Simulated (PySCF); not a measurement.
Isomers of C6H11PSe.

All values: PBE0/pcSseg-1 (PySCF) at PBE0-D3(BJ)/def2-SVP geometries, gas phase, one conformer each. The calculation is non-relativistic, for selenium too.

Question: Rank by HOMO–LUMO gap, highest first.
A. `[Se]=[P@]12CC[C@H](CC1)C2`
B. `[CH:1]#[C:2][CH2:3][P@H:4](=[Se:5])[CH2:6][CH2:7][CH3:8]` with C2–C3–P4–Se5 180°, C3–P4–C6–C7 67°, P4–C6–C7–C8 174°
C. `[CH3:1][C:2]1=[C:3]([CH3:4])[P@@H:5](=[Se:6])[CH2:7][CH2:8]1` with C2–C3–P5–Se6 -138°, C3–P5–C7–C8 19°, P5–C7–C8–C2 -22°, C1–C2–C8–C7 -166°
D. `[CH3:1][CH2:2][C:3]1=[CH:4][CH2:5][P@@H:6](=[Se:7])[CH2:8]1` with C1–C2–C3–C4 -119°, C3–C4–C5–P6 17°, C4–C5–P6–Se7 -152°, C5–P6–C8–C3 23°, C2–C3–C8–P6 163°

Answer: A (6.38 eV), B (6.08 eV), D (5.79 eV), C (5.43 eV).

All values together:

```
                   SMILES  μ (D)  HOMO (eV)  LUMO (eV)  lowest IAO charge (e)  highest IAO charge (e)  lowest Hirshfeld charge (e)  highest Hirshfeld charge (e)
[Se]=[P@]12CC[C@H](CC1)C2   5.18      -5.94       0.44            -0.545 (Se)              +0.980 (P)                  -0.330 (Se)                    +0.309 (P)
   CCC1=CC[P@@H](=[Se])C1   4.95      -6.10      -0.32            -0.539 (Se)              +0.871 (P)                  -0.323 (Se)                    +0.296 (P)
    C#CC[P@@](C)(=[Se])CC   4.42      -6.01       0.01             -0.645 (C)              +1.037 (P)                  -0.324 (Se)                    +0.343 (P)
      C#CC[P@H](=[Se])CCC   4.16      -6.20      -0.12            -0.557 (Se)              +0.886 (P)                  -0.309 (Se)                    +0.312 (P)
 CC1=C(C)[P@@H](=[Se])CC1   5.46      -5.94      -0.50            -0.559 (Se)              +0.868 (P)                  -0.323 (Se)                    +0.284 (P)
```

Conformers: `[CH3:1][CH2:2][C:3]1=[CH:4][CH2:5][P@@H:6](=[Se:7])[CH2:8]1` with C1–C2–C3–C4 -119°, C3–C4–C5–P6 17°, C4–C5–P6–Se7 -152°, C5–P6–C8–C3 23°, C2–C3–C8–P6 163°; `[CH:1]#[C:2][CH2:3][P@@:4]([CH3:5])(=[Se:6])[CH2:7][CH3:8]` with C2–C3–P4–C5 55°, C3–P4–C7–C8 178°; `[CH:1]#[C:2][CH2:3][P@H:4](=[Se:5])[CH2:6][CH2:7][CH3:8]` with C2–C3–P4–Se5 180°, C3–P4–C6–C7 67°, P4–C6–C7–C8 174°; `[CH3:1][C:2]1=[C:3]([CH3:4])[P@@H:5](=[Se:6])[CH2:7][CH2:8]1` with C2–C3–P5–Se6 -138°, C3–P5–C7–C8 19°, P5–C7–C8–C2 -22°, C1–C2–C8–C7 -166°.

Timing: 5 timed runs behind this (PBE0/pcSseg-1 NMR shielding; inputs of 19 atoms) took 37 to 92 s of wall time each (median 45 s), on one thread of various Arm Neoverse processors. The hosts were shared, so the times are rough.
